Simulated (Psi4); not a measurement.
C$_{2}$H$_{3}$O$_{2}$, doublet, at a GFN2-xTB geometry. Base run: BLYP/aug-cc-pVDZ run with Psi4 1.11.

The Psi4 input:
```
memory 2 GB

molecule mol {
0 2
  C    -0.241744    0.214389    0.004552
  O     0.230380    1.315484    0.012491
  O    -1.279745   -0.382174    0.007296
  C     1.023874   -0.905434   -0.019249
  H     1.949220   -0.345411   -0.021383
  H     0.884572   -1.497373    0.876178
  H     0.868348   -1.477429   -0.924909
}

set basis aug-cc-pvdz
set reference uks

energy('blyp')
print_variables()
```

Each row names what was changed in the base input (with any setting that the change needs).

```csv
change,ΔE vs base (mEh),basis functions,orbitals kept,dipole (D),SCF cycles
base,0.000,119,119,2.68,10
s_orthogonalization = partialcholesky,0.000,119,119,2.68,10
puream = off,-5.384,127,127,2.67,11
s_tolerance = 1e-2 (with s_orthogonalization canonical),6.579,119,108,2.70,10
s_orthogonalization = symmetric,0.000,119,119,2.68,10
s_tolerance = 1e-5 (with s_orthogonalization canonical),0.000,119,119,2.68,10
s_tolerance = 1e-6 (with s_orthogonalization canonical),0.000,119,119,2.68,10
s_tolerance = 1e-4 (with s_orthogonalization canonical),0.000,119,119,2.68,10
s_tolerance = 1e-3 (with s_orthogonalization canonical),1.972,119,114,2.69,10
```

Open shells are given as the SCF converged; they aren't shown to be the lowest states, and a large step between rows can be another state.
